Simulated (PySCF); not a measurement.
Molfile (atoms numbered from 1):
```
C4H6ClFSi
     RDKit          3D

 13 13  0  0  0  0  0  0  0  0999 V2000
    1.7172    1.1629    0.2406 C   0  0  0  0  0  0  0  0  0  0  0  0
    0.5501    0.5442    0.2369 C   0  0  0  0  0  0  0  0  0  0  0  0
   -1.2374    0.8709   -0.2946 Si  0  0  0  0  0  4  0  0  0  0  0  0
   -1.0443   -1.0537   -0.2627 C   0  0  1  0  0  0  0  0  0  0  0  0
   -0.7771   -1.6405   -1.9262 Cl  0  0  0  0  0  0  0  0  0  0  0  0
    0.2877   -0.9225    0.4949 C   0  0  1  0  0  0  0  0  0  0  0  0
    1.2864   -1.7714    0.0964 F   0  0  0  0  0  0  0  0  0  0  0  0
    1.8035    2.2076   -0.0068 H   0  0  0  0  0  0  0  0  0  0  0  0
    2.6324    0.6449    0.4850 H   0  0  0  0  0  0  0  0  0  0  0  0
   -1.4921    1.4307   -1.6119 H   0  0  0  0  0  0  0  0  0  0  0  0
   -2.1044    1.3760    0.7689 H   0  0  0  0  0  0  0  0  0  0  0  0
   -1.7586   -1.7325    0.1965 H   0  0  0  0  0  0  0  0  0  0  0  0
    0.1321   -1.1161    1.5652 H   0  0  0  0  0  0  0  0  0  0  0  0
  1  2  2  0
  2  3  1  0
  3  4  1  0
  4  5  1  0
  4  6  1  0
  6  7  1  0
  6  2  1  0
  1  8  1  0
  1  9  1  0
  3 10  1  0
  3 11  1  0
  4 12  1  1
  6 13  1  1
M  END
```

Level of theory: σ from GIAO-PBE0/pcSseg-1, geometry: GFN2-xTB, in PySCF 2.14.0 with density-fitted response routines (isolated molecule, a single conformation, no relativistic terms).

Referencing at the same level of theory: ¹³C (σ = 186.93 ppm), ¹H (σ = 31.72 ppm), ²⁹Si (σ = 349.16 ppm) vs TMS; ³⁵Cl (σ = 949.78 ppm) against HCl; ¹⁹F (σ = 170.95 ppm) against CFCl3.

```tsv
atoms	nucleus	count	δ (ppm)
C4	¹³C	1	51.0
H11	¹H	1	4.92
Cl5	³⁵Cl	1	?
F7	¹⁹F	1	-182.3
C1	¹³C	1	140.8
H12	¹H	1	3.97
C2	¹³C	1	156.5
Si3	²⁹Si	1	-46.0
H8	¹H	1	6.29
H10	¹H	1	?
H13	¹H	1	?
H9	¹H	1	?
C6	¹³C	1	93.0
```

Question: Complete the table.

Answer: 
- H9: 6.77 ppm, hydrogen on a terminal =CH2 carbon; olefinic region
- H13: 5.52 ppm, hydrogen on an allylic sp3 CH bonded to F; its carbon carries F, which withdraws density
- H10: 4.63 ppm, hydrogen on a silicon bonded to 2 C, in a 4-membered ring
- Cl5: 68 ppm, chlorine bonded to C

Carbons that carry Cl, above all several Cl atoms, come out too deshielded, partly because spin–orbit coupling is missing. Shifts are as computed. Against solution values, carbons near 30 ppm lie about +3 ppm off and those near 130 ppm about +5 ppm; carbons on Cl a further +6 ppm. Of 1309 compounds with measured shifts, 239 miss one by over three times the rms of a fit or turn the order of signals round; such compounds aren't used in these exercises. Unscaled 19F shifts against computed CFCl3 carry errors that often reach 10 to 50 ppm.

Timing: the PBE0/pcSseg-1 NMR shielding run behind this (13 atoms in its input) needed 41 s of wall time on one thread of Arm Neoverse N1, with a peak memory of 0.74 GiB. The host was shared with other jobs, which can slow a run.
